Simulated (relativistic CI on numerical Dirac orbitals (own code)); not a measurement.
**Mt89+: computed level list**

Calculated at this level of theory: Dirac-Coulomb-Breit CI, separate exchange-only KLI orbitals for each configuration, model QED, unscaled Slater integrals (own radial code, finite nucleus).

Configurations in the expansion (outside the closed core [Ne]): 3s2.3p6.3d2, 3s2.3p5.3d3, 3s.3p6.3d3, 3s2.3p6.3d.4s, 3s2.3p6.3d.4p, 3s2.3p6.3d.4d, 3s2.3p5.3d2.4s, 3s2.3p6.3d.4f, 3s2.3p6.4s2, 3s2.3p5.3d2.4p, 3s2.3p6.4s.4p, 3p6.3d4, 3p5.3d5, 3p5.3d4.4s. Double excitations out of closed p, d and f shells are left out; levels of such configurations are missing from the list, as are those of other unlisted configurations, and high levels can miss mixing partners. These lack a partner that the ground configuration has and come out too high: 3s2.3p5.3d2.4p.

The lowest level is 3s2.3p6.3d2 3F_2, with 69 % of that term; Hund's rules for 3s2.3p6.3d2 give 3F with J = 2, in agreement.

| No. | Configuration | Term | J | E (eV) | % | Next component (%) | Landé g |
| --- | --- | --- | --- | --- | --- | --- | --- |
| 1 | 3s2.3p6.3d2 | 3F | 2 | 0.000 | 69 | 27 1D | 0.760 |
| 2 | 3s2.3p6.3d2 | 3P | 0 | 43.005 | 63 | 37 1S |  |
| 3 | 3s2.3p6.3d2 | 3F | 3 | 450.515 | 100 |  | 1.054 |
| 4 | 3p5.3d3(2D) | 3D° | 2 | 462.733 | 28 | 16 3F° | 1.047 |
| 5 | 3s2.3p6.3d2 | 3P | 2 | 467.817 | 50 | 26 1D | 1.141 |
| 6 | 3s2.3p6.3d2 | 1G | 4 | 472.324 | 78 | 22 3F | 1.026 |
| 7 | 3p5.3d3(2D) | 3P° | 1 | 475.880 | 25 | 23 3D° | 1.024 |
| 8 | 3p5.3d3(2D) | 3F° | 3 | 477.961 | 26 | 19 3G° | 1.034 |
| 9 | 3s2.3p6.3d2 | 3P | 1 | 478.447 | 100 |  | 1.474 |
| 10 | 3p5.3d3(2D) | 3P° | 0 | 479.329 | 53 | 39 5D° |  |
| 11 | 3p5.3d3(4F) | 5F° | 3 | 896.290 | 37 | 23 3D° | 1.226 |
| 12 | 3p5.3d3(4F) | 5G° | 4 | 904.602 | 33 | 24 3F° | 1.157 |
| 13 | 3p5.3d3(2P) | 3P° | 2 | 908.429 | 22 | 20 5S° | 1.333 |
| 14 | 3p5.3d3(2G) | 3H° | 6 | 912.846 | 41 | 27 3I° | 1.075 |
| 15 | 3s2.3p6.3d2 | 3F | 4 | 913.729 | 78 | 22 1G | 1.165 |
| 16 | 3p5.3d3(2F) | 3G° | 5 | 915.661 | 35 | 33 3H° | 1.106 |
| 17 | 3p5.3d3(4F) | 5D° | 2 | 915.931 | 38 | 22 3F° | 1.212 |
| 18 | 3p5.3d3(4F) | 5D° | 1 | 917.003 | 39 | 34 3D° | 0.980 |
| 19 | 3p5.3d3(2H) | 3H° | 4 | 919.659 | 26 | 25 3F° | 1.019 |
| 20 | 3p5.3d3(4F) | 3G° | 3 | 919.746 | 42 | 18 3D° | 1.036 |
| 21 | 3p5.3d3(4F) | 5D° | 0 | 920.837 | 42 | 39 3P° |  |
| 22 | 3p5.3d3(4F) | 3G° | 4 | 929.654 | 37 | 25 3F° | 1.070 |
| 23 | 3s2.3p6.3d2 | 1D | 2 | 930.149 | 48 | 45 3P | 1.176 |
| 24 | 3p5.3d3(4P) | 3D° | 2 | 934.499 | 34 | 24 5D° | 1.188 |
| 25 | 3p5.3d3(2P) | 3S° | 1 | 936.838 | 31 | 25 3P° | 1.614 |
| 26 | 3p5.3d3(2G) | 3G° | 3 | 938.018 | 27 | 25 3F° | 1.093 |
| 27 | 3p5.3d3(2G) | 1H° | 5 | 941.036 | 33 | 30 3G° | 1.039 |
| 28 | 3p5.3d3(2D) | 3F° | 4 | 967.040 | 49 | 17 5D° | 1.184 |
| 29 | 3s2.3p6.3d2 | 1S | 0 | 970.801 | 63 | 37 3P |  |
| 30 | 3p5.3d3(2D) | 3P° | 2 | 974.464 | 26 | 23 3D° | 1.123 |

Energies count from the lowest computed level; ° marks odd parity. Percentages are summed over parent terms; the parents shown are those of the largest component, closed shells are left out there.

The mean weight of the leading LS term, summed over parents, in these 30 levels is 46 %, and that of the leading jj configuration (from the same eigenvectors) 100 %, so jj coupling describes them better and the LS labels are nominal.

At this charge energies of transitions that change n are usually good to better than 1 %, and those within a shell (Δn = 0) to a few per cent.

LS names give the leading component of a level, which can be under half, so a name can repeat, a term be missing and a line seem to break the LS rules.

Timing: the run behind this took 0.6 s on one thread of Intel Xeon 6975P-C (Granite Rapids). The host was shared with other jobs, which can slow a run.
